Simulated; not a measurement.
Problem. Name a neutral molecule of B, C, O and H with LUMO energy (PBE0/def2-TZVPP) between -0.70 and -0.40 eV and HOMO–LUMO gap (ωB97M-V/def2-TZVPP) between 11.65 and 11.95 eV (PBE0-D4/def2-TZVP geometry).

Solution. `B1CBO1` (-0.64 eV, 11.80 eV); `OCB1C=C1` (-0.41 eV, 11.84 eV). Other molecules can fit too; these were computed, each in one conformer that needn't be the lowest.

Wall-clock times of runs on species here: PBE0-D4/def2-TZVP vibrational analysis (2 runs), 45 s to 6.6 min each. They ran on 2 threads of Arm Neoverse V1 or Intel Xeon at 2.5 GHz. Shared hosts; development build.
